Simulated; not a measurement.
Th2+, configuration [Rn] 5f0.5 6d1 7s0.5 (fractional occupations, a model configuration).

Method: scalar-relativistic Kohn-Sham, r2SCAN, spin-polarised, spherical densities, finite nucleus; open shells are filled with parallel spins first (spin-orbit coupling, left out, can overturn this in heavy ions); meta-GGA in the generalised Kohn-Sham scheme; Fermi nuclear charge, rms radius 5.7848 fm; computed with a radial shooting solver on a logarithmic mesh with Libxc functionals.

Energy parts (hartree):
| part | energy |
|---|---|
| total | -26435.9660 |
| kinetic | 30782.7685 |
| electron-nucleus | -66600.0549 |
| Hartree | 9834.8708 |
| exchange-correlation | -453.5504 |

Orbitals (lengths in bohr, moments of r in powers of bohr; r(90%) holds 90 % of the orbital's charge):
orbital,occ.,eigenvalue (hartree),<r^4>,<1/r>,r(90%)
1s up,1,-4044.198,2.204e-07,117.9,0.0261
1s down,1,-4044.198,2.204e-07,117.9,0.0261
2s up,1,-751.6173,0.00003049,27.80,0.0924
2s down,1,-751.6164,0.00003049,27.80,0.0924
2p up,3,-629.3500,0.00002718,23.49,0.0897
2p down,3,-629.3493,0.00002718,23.49,0.0897
3s up,1,-189.2254,0.001075,10.28,0.224
3s down,1,-189.2233,0.001075,10.28,0.224
3p up,3,-154.9553,0.001264,9.053,0.234
3p down,3,-154.9531,0.001264,9.053,0.234
3d up,5,-124.0558,0.0009766,8.411,0.220
3d down,5,-124.0537,0.0009765,8.411,0.220
4s up,1,-48.20152,0.02202,4.468,0.474
4s down,1,-48.19975,0.02202,4.468,0.474
4p up,3,-36.95334,0.03026,3.958,0.514
4p down,3,-36.95195,0.03026,3.957,0.514
4d up,5,-25.20052,0.03857,3.571,0.548
4d down,5,-25.19884,0.03857,3.571,0.548
4f up,7,-12.63854,0.04700,3.219,0.576
4f down,7,-12.63593,0.04697,3.219,0.576
5s up,1,-10.98266,0.4198,1.984,0.988
5s down,1,-10.97410,0.4193,1.985,0.987
5p up,3,-7.56412,0.6886,1.719,1.12
5p down,3,-7.55302,0.6878,1.720,1.12
5d up,5,-3.83290,1.481,1.417,1.36
5d down,5,-3.81850,1.477,1.418,1.36
5f up,0.5,-0.57729,21.52,0.8355,2.61
5f down,0,-0.54407,17.79,0.8572,2.48
6s up,1,-2.17862,10.37,0.8460,2.21
6s down,1,-2.15905,10.22,0.8484,2.20
6p up,3,-1.35012,23.35,0.6829,2.71
6p down,3,-1.31979,22.06,0.6906,2.67
6d up,1,-0.55670,120.8,0.4567,4.11
6d down,0,-0.48599,113.5,0.4758,4.03
7s up,0.5,-0.56086,284.3,0.3552,5.06
7s down,0,-0.46699,331.7,0.3535,5.28

The highest occupied level is 6d up at -15.149 eV. The electron density at the nucleus is 5.726e+06 e/bohr^3 (large components only). The density falls to 0.001 e/bohr^3 at r = 4.39 bohr. The spin density at the nucleus is 88.6 e/bohr^3 (1s 0.5, 2s -0.5, 3s -1.0, 4s 2.1, 5s -5.5, 6s -7.3, 7s 100.1). Summed over all electrons, <r^2> = 66.99 bohr^2, which gives a Langevin (diamagnetic) susceptibility term of -53.1 x 10^-6 cm^3/mol.

The calculation behind this took 0.44 s of wall time on one thread (processor not recorded).
